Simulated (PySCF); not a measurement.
From one molecule to another.

First species: C3H2BrNO.
SMILES: `Brc1ccno1`

Second species: Cu(CO)(CN), C2CuNO (singlet state).
Bonds: Cu1–C2, Cu1–C4, C2–O3, C4–N5.

Levels: wB97X-D/def2-SVPD for dipole moment, HOMO energy, LUMO energy, HOMO–LUMO gap, static isotropic polarisability and electronic spatial extent ⟨r²⟩ about the centre of nuclear charge; TDDFT wB97X-D/def2-SVPD for lowest singlet excitation; TDA wB97X-D/def2-SVPD for lowest triplet excitation (Tamm–Dancoff); PBE0-D3(BJ)/def2-SVP for smallest rotational constant. Geometries: PBE0-D3(BJ)/def2-SVP. Each species is one conformer at its optimised geometry, gas phase, non-relativistic unless stated. Electronic properties by PySCF.

Values for the first species:

* Dipole moment: 2.83 D
* HOMO energy: -9.49 eV
* LUMO energy: 0.84 eV
* HOMO–LUMO gap: 10.33 eV
* Lowest singlet excitation: 6.00 eV
* Lowest triplet excitation (Tamm–Dancoff): 4.22 eV
* Static isotropic polarisability: 64.0 au
* Electronic spatial extent ⟨r²⟩ about the centre of nuclear charge: 864 bohr²
* Smallest rotational constant: 1.186 GHz

(1) Estimate the same properties for the second species, and the change in each.

Answers

(1) 
```tsv
property	first	second	second less first
dipole moment	2.83 D	7.73 D	+4.90 D
HOMO energy	-9.49 eV	-10.46 eV	-0.97 eV
LUMO energy	0.84 eV	-1.37 eV	-2.21 eV
HOMO–LUMO gap	10.33 eV	9.09 eV	-1.24 eV
lowest singlet excitation	6.00 eV	4.36 eV	-1.64 eV
lowest triplet excitation (Tamm–Dancoff)	4.22 eV	4.10 eV	-0.12 eV
static isotropic polarisability	64.0 au	49.5 au	-14.5 au
electronic spatial extent ⟨r²⟩ about the centre of nuclear charge	864 bohr²	718 bohr²	-146 bohr²
smallest rotational constant	1.186 GHz	1.434 GHz	+0.248 GHz
```

On the first: The principal polarisabilities are 43.3, 59.7 and 88.9 au; their mean is the isotropic value. The polarisability is 9.48 Å³ as a volume (1 au = 0.148185 Å³), or 0.91 au for each of the 70 electrons. Relativistic effects, spin–orbit coupling among them, are left out although an element past zinc is present.

On the second: The vertical singlet–triplet gap S1 − T1 is 0.26 eV (TDDFT singlet less Tamm–Dancoff triplet). The polarisability is 7.33 Å³ as a volume (1 au = 0.148185 Å³), or 0.88 au for each of the 56 electrons.

Wall-clock times with 5 to 8 atoms in the input: TDDFT wB97X-D/def2-SVPD (2 runs), 14 to 44 s each; PBE0-D3(BJ)/def2-SVP geometry optimisation (2 runs), 16 to 51 s each. They ran on one thread of Arm Neoverse V1 (where recorded). The times give a sense of scale, and aren't a controlled comparison. Some hosts were shared with other jobs, which can slow a run.
